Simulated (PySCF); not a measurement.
Spectrum to structure. Level of theory: TDDFT PBE0/def2-SVPD, vertical, gas phase, core orbitals frozen in the response (PySCF). Geometries: GFN2-xTB, one conformer each.

| state | E (eV) | f |
| --- | --- | --- |
| S1 | 4.60 | 0.0001 |
| S2 | 4.86 | 0.014 |
| S3 | 4.92 | 0.0004 |
| S4 | 6.65 | 0.028 |
| S5 | 6.73 | 0.0012 |
| S6 | 6.94 | 0.0007 |

Triplets computed (Tamm–Dancoff): 3.70, 4.10 eV.

Question: Which structure fits?
A. `COC(=O)C(C)(C)C`
B. `CC(=O)OCC(C)C`
C. `C=CCC(OC)OC`
D. `CC[C@@H]1CO[C@H]1OC`
E. `C#CC#CCS(=O)(=O)O`

Answer: E. Its S1, at 4.60 eV, is the lowest among the candidates; the nearest of the others has S1 at 5.88 eV. S1 is HOMO-1→LUMO (87%), HOMO→LUMO+1 (10%). Löwdin shares by element: HOMO carbon 84% or more (atoms not listed hold the other 16%); LUMO carbon 75% or more (atoms not listed hold the other 25%). At the same level the other candidates give, for their lowest levels:
- `CC(=O)OCC(C)C`: 5.95 eV (f 0.001); 7.52 eV (f 0.014); 7.77 eV (f 0.125); 8.09 eV (f 0.015); 8.15 eV (f 0.003); T1 5.40 eV; HOMO -8.00, LUMO 0.29 eV
- `COC(=O)C(C)(C)C`: 5.88 eV (f 0.002); 7.32 eV (f 0.004); 8.05 eV (f 0.039); 8.10 eV (f 0.071); 8.17 eV (f 0.007); T1 5.31 eV; HOMO -7.85, LUMO 0.32 eV
- `C=CCC(OC)OC`: 6.81 eV (f 0.107); 7.01 eV (f 0.028); 7.28 eV (f 0.042); 7.38 eV (f 0.004); 7.52 eV (f 0.011); T1 4.45 eV; HOMO -7.31, LUMO 0.31 eV
- `CC[C@@H]1CO[C@H]1OC`: 7.32 eV (f 0.007); 7.44 eV (f 0.013); 7.57 eV (f 0.018); 7.68 eV (f 0.004); 7.83 eV (f 0.001); T1 7.08 eV; HOMO -7.58, LUMO 0.80 eV

Conformer computed: `[CH:1]#[C:2][C:3]#[C:4][CH2:5][S:6](=[O:7])(=[O:8])[OH:9]`: C4–C5–S6–O7 -57°, H–O9–S6–C5 119°.

Without π bonds the low states may be Rydberg-like; a valence basis with one diffuse set may place them up to an eV too high.

Run times: 5 timed runs behind this (TDDFT PBE0/def2-SVPD; inputs of 13 to 20 atoms) took 37 to 72 s of wall time each (median 55 s), on one thread of various Arm Neoverse and Intel Xeon processors. The hosts were shared, so the times are rough.
